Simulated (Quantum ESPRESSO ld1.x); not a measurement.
Results of a calculation; reference values are marked as such.
Question: Spin polarisation of the 5f6 shell in Pu. Start: [Rn] 5f(up 3, down 3) 7s2; electrons of 5f are moved from spin down to spin up, other shells keep equal spins. Code: ld1.x of Quantum ESPRESSO 7.5. Model: scalar-relativistic Kohn-Sham, LDA (Slater exchange, VWN5 correlation), spin-polarised, spherical densities, point nucleus. Estimate the energy gained and the exchange splitting at a moment of 6 Bohr magnetons.

Answer: At moment 6 the spin-polarisation energy is -4.214 eV and the 5f exchange splitting 2.785 eV, that is 0.464 eV per Bohr magneton; E = -I m^2/4 would give I = 0.468 eV.

Of two timed runs behind this, the shorter took 1.2 s of wall time and the longer 1.3 s, on one thread (processor not recorded).
